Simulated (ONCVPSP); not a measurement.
How hard is this Al ONCV potential?

Al (Z = 13), optimised norm-conserving Vanderbilt (ONCV), made with ONCVPSP 4.0.1 (PBE, scalar-relativistic). Core [Ne], reference 3s2 3p1. Waves: 3s: rc 1.50 bohr, ncon 3, nbas 7, qcut 4.3 1/bohr, 2 projectors, debl 3.3 Ha; 3p: rc 2.85 bohr, ncon 4, nbas 9, qcut 3.3 1/bohr, 1 projector; d scattering state at 0.02 Ha: rc 2.50 bohr, ncon 4, nbas 8, qcut 3.4 1/bohr, 2 projectors, debl 1.2 Ha. Local part: polynomial inside 1.20 bohr (lpopt 5, dvloc0 0 Ha). Core correction: Teter function, fcfact 1.5, rcfact 1.05.

Q: For each optimised wave give the share of its norm inside rc, the residual kinetic energy above qcut (Ha) and the cutoffs (Ha) for errors of 10, 1, 0.1 and 0.01 mHa per electron.

A:

```
         wave  norm inside rc  residual KE  10 mHa  1 mHa  0.1 mHa  0.01 mHa
           3s           0.124      1.8e-04     3.4    5.5     22.1      90.0
s projector 2           0.110      4.3e-02    13.2   54.6    103.7     137.9
           3p           0.407      3.3e-06     1.3    2.0      2.6       3.9
d projector 1           0.003      7.1e-06     0.1    1.0      3.0       5.4
d projector 2           0.398      2.8e-02     7.2   15.8     41.3      48.0
```

The occupied waves need 5.5 Ha and 22 Ha for 1 and 0.1 mHa. Rows with under 1 % of the norm inside rc give no meaningful cutoff. The cutoffs count occupied waves only; projector 2 of the s channel, the hardest unoccupied one, needs 55 Ha at the loose tolerance. Note: ghosts flagged at negative energy: s at -101.5 eV; no localised positive-energy state flagged. A true bound ghost makes a file unfit for plane-wave use.

The ONCVPSP run behind this needed 3.3 s of wall time on one thread (processor not recorded).
